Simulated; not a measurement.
Basis sets compared for AlMe2(CN) (C₃H₆AlN). Total charge 0; singlet. Geometry PBE0-D4/def2-SVP. The program on 4 threads of Arm Neoverse V2 on a shared host; times are rough, and most runs start from earlier orbitals.

```xyz
11

Al   -0.095   -0.068   -0.264
C     1.587    0.900   -0.153
H     2.358    0.285    0.343
H     1.482    1.812    0.460
H     1.980    1.196   -1.138
C    -1.193   -0.629    1.238
H    -1.593    0.247    1.776
H    -0.599   -1.197    1.975
H    -2.048   -1.253    0.936
C    -0.745   -0.514   -2.055
N    -1.133   -0.779   -3.119
```

Binding counts from free atoms (Al doublet, C triplet, H doublet, N quartet) in the same basis, without a counterpoise term.

```tsv
level	functions	energy (Eh)	HOMO (eV)	LUMO (eV)	binding per atom (eV)	wall time
HF/STO-3G	35	-408.5247	-9.44	7.20	3.84	0.1 s
HF/6-31G	61	-413.3866	-11.38	1.18	2.78	0.2 s
PBE-D4/def2-SVP	104	-414.5546	-7.01	-2.42	4.21	0.6 s
PBE0-D4/def2-SVP	104	-414.5972	-8.35	-1.64	4.13	0.75 s
```

**Question.** Estimate the rows for PBE-D4/def2-TZVP (with forces), PBE0-D4/def2-TZVP.

**Answer.** 
```csv
level,functions,energy (Eh),HOMO (eV),LUMO (eV),binding per atom (eV),wall time
PBE-D4/def2-TZVP (with forces),197,-414.8388,-7.12,-2.54,4.19,1.4 s
PBE0-D4/def2-TZVP,197,-414.8757,-8.40,-1.73,4.11,1.5 s
```
